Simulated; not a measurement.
Results of a calculation; reference values are marked as such.
Charge is removed step by step from the 6p (averaged over the sub-levels emptied) level of neutral polonium, starting from [Hg] 6p4. Code: a radial shooting solver on a logarithmic mesh with Libxc functionals. Model: Dirac Kohn-Sham, PBE, spin-unpolarised, spherical densities, finite nucleus; open shells are shared between the two j in proportion to 2j + 1; Fermi nuclear charge, rms radius 5.5628 fm.

removed (e)  E - E(0) (eV)  eigenvalue (eV)  E minus straight line (eV)
0                    0.000           -5.794                       0.000
0.125                0.778           -6.655                      -0.396
0.25                 1.665           -7.535                      -0.683
0.375                2.662           -8.433                      -0.858
0.5                  3.773           -9.347                      -0.921
0.625                5.000          -10.276                      -0.868
0.75                 6.343          -11.221                      -0.698
0.875                7.806          -12.180                      -0.410
1                    9.389          -13.152                       0.000

Removing the whole electron costs 9.389 eV by Delta-SCF, against 5.794 eV from minus the eigenvalue at the starting occupation. Slater's transition state (half an electron removed) gives 9.347 eV. Integrating minus the eigenvalue over the occupation (Janak's theorem) gives 9.389 eV. The mean slope of the eigenvalue, de/dn, is 7.36 eV per electron. Ionisation energy of Po in the NIST Atomic Spectra Database: 8.418 eV (measured).

Beside tabulated values, note that spin-unpolarised runs miss the spin-polarisation part of the exchange energy of open shells.

Time and hardware: 9 timed runs behind this took 0.15 to 0.16 s of wall time each (median 0.16 s), on one thread of Arm Neoverse V2. The hosts were shared with other jobs, which can slow a run.
